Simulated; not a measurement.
Species: CH3N, charge 0, singlet. CH3N (SMILES [CH]N).
wB97X-D3(BJ)/def2-SVP geometry:
```xyz
5

C      0.0380    -0.1094     0.7830
N      0.0799     0.0778    -0.5150
H     -1.0459    -0.2062     1.0365
H     -0.7219     0.1234    -1.1506
H      0.9800     0.1944    -0.9790
```

Hartree-Fock and CCSD correlation energies in hartree. UHF or UKS for unpaired electrons; spin-orbit terms are left out. Cores are frozen in correlated methods. No relativity.

| basis | X | E(HF) | E(corr, CCSD) |
|---|---|---|---|
| cc-pVTZ | 3 | -94.01729 | -0.38249 |
| cc-pVQZ | 4 | -94.02429 | -0.40258 |
| cc-pV5Z | 5 | -94.02611 | withheld |

Fit E(corr) = E∞ + A/X³ to X = 3 and 4, predict X = 5, and compare with the run.

A = (-0.38249 - (-0.40258))/(1/27 - 1/64) = 0.9383; E∞ = -0.40258 - A/64 = -0.41724; at X = 5, E∞ + A/125 = -0.40973. The run gave -0.40911, 0.62 mEh above the prediction. The same form on X = 4 and 5 gives E∞ = -0.41596, 1.28 mEh above the first estimate.
